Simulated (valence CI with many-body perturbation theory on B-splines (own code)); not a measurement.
# Mc LXXV: magnetic and hyperfine properties of the levels

Method: configuration interaction combined with many-body perturbation theory (CI+MBPT): five valence electrons over a frozen Dirac-Fock core [Kr], a basis of 7 s, 7 p, 8 d, 6 f, 4 g, 1 h functions for each j, with the one-electron correlation potential Σ1 (screened to all orders), the two-electron term Σ2, the three-electron term Σ3, Breit, model QED; selected single and double excitations, second order for the rest, scaled by the run's own slope (own B-spline code, finite nucleus).

No measured spectrum was set against this ion. As an estimate, large intervals hold to a few tenths of a per cent, small ones and those within an open d or f shell to about a per cent. Excitations out of the core, of the other parity, are not computed and may begin above about 266 eV (a cautious bound); beyond it only levels of the ground parity were kept, without lifetimes. The start configuration was taken from a lighter ion of the sequence.

A/g_I is the dipole constant over the nuclear g factor μ/I (μ in nuclear magnetons, uniformly magnetised nucleus), B/Q the quadrupole constant per barn. Both hold the static response of the core; the bare values leave it out. Large factors of s and p1/2 electrons are usually good to 5 to 10 %; those of open d and f shells near neutrality can be off by tens of per cent, and small factors of p3/2, d and f electrons come from cancelling terms and can be off by a factor of two or in sign, in half-filled shells by more. B is blank for J = 1/2, where it vanishes, and for nearly pure S terms. Energies count from the lowest level.

Levels are named by their leading jj configuration (3d3/2^4 stands for four electrons in 3d with j = 3/2), which in mixed levels can hold well under half, so a name can repeat and another be missing. Letters in brackets count levels of one name in rising energy.

```csv
Level,E (eV),g,A/g_I (MHz),A/g_I bare,B/Q (MHz/b),B/Q bare
(4d3/2^4 4d5/2) J=5/2,0.00,1.206,53500,58200,130000,123000
(4d3/2^3 4d5/2^2) J=5/2 [a],169.19,1.303,25000,30500,35100,32500
(4d3/2^3 4d5/2^2) J=7/2 [a],177.05,1.167,60200,64200,156000,150000
(4d3/2^3 4d5/2^2) J=11/2,178.43,1.082,85500,88800,-37900,-39000
(4d3/2^3 4d5/2^2) J=3/2 [a],178.59,1.091,86700,90500,118000,114000
(4d3/2^3 4d5/2^2) J=9/2,182.50,1.121,74200,77800,149000,143000
(4d3/2^3 4d5/2^2) J=5/2 [b],185.56,1.112,77000,80600,-16400,-15400
(4d3/2^3 4d5/2^2) J=7/2 [b],188.25,1.046,96100,99100,-178000,-171000
(4d3/2^3 4d5/2^2) J=1/2,189.65,1.658,-63400,-53600,,
(4d3/2^3 4d5/2^2) J=3/2 [b],202.73,0.813,158000,159000,-173000,-167000
(4d3/2^2 4d5/2^3) J=5/2 [a],345.22,1.347,9190,14700,2800,2720
(4d3/2^2 4d5/2^3) J=7/2 [a],352.04,1.204,50100,54500,-1360,-1320
(4d3/2^2 4d5/2^3) J=11/2,352.65,1.091,82000,85300,741,773
(4d3/2^2 4d5/2^3) J=9/2 [a],353.88,1.138,68800,72500,-4530,-4380
(4d3/2^2 4d5/2^3) J=13/2,356.70,1.063,89900,93000,11.1,63.9
(4d3/2^2 4d5/2^3) J=1/2 [a],357.40,0.389,280000,277000,,
(4d3/2^2 4d5/2^3) J=3/2 [a],358.68,1.149,66000,69900,-504,-591
(4d3/2^2 4d5/2^3) J=5/2 [b],359.13,1.016,103000,106000,-4430,-4170
(4d3/2^2 4d5/2^3) J=9/2 [b],363.33,1.096,80600,84000,866,844
(4d3/2^2 4d5/2^3) J=7/2 [b],364.92,0.978,114000,116000,-2740,-2590
(4d3/2^2 4d5/2^3) J=3/2 [b],366.02,0.864,146000,147000,6040,5970
(4d3/2^2 4d5/2^3) J=5/2 [c],366.20,1.049,93900,96800,2860,2630
(4d3/2^2 4d5/2^3) J=1/2 [b],370.90,1.726,-95200,-85900,,
(4d3/2^2 4d5/2^3) J=7/2 [c],371.32,1.021,102000,104000,2310,2180
(4d3/2^2 4d5/2^3) J=9/2 [c],377.57,1.099,79800,83200,12600,12200
(4d3/2^2 4d5/2^3) J=3/2 [c],387.80,1.173,59300,63400,-11100,-10800
(4d3/2^2 4d5/2^3) J=5/2 [d],391.59,1.171,59700,63700,9670,9400
(4d3/2 4d5/2^4) J=5/2,530.04,1.272,28000,32700,-39100,-36400
```

Run time: the run behind this took 2.5 min (wall time) on one thread of Intel Xeon at 2.3 GHz. The host was shared with other jobs, which can slow a run.
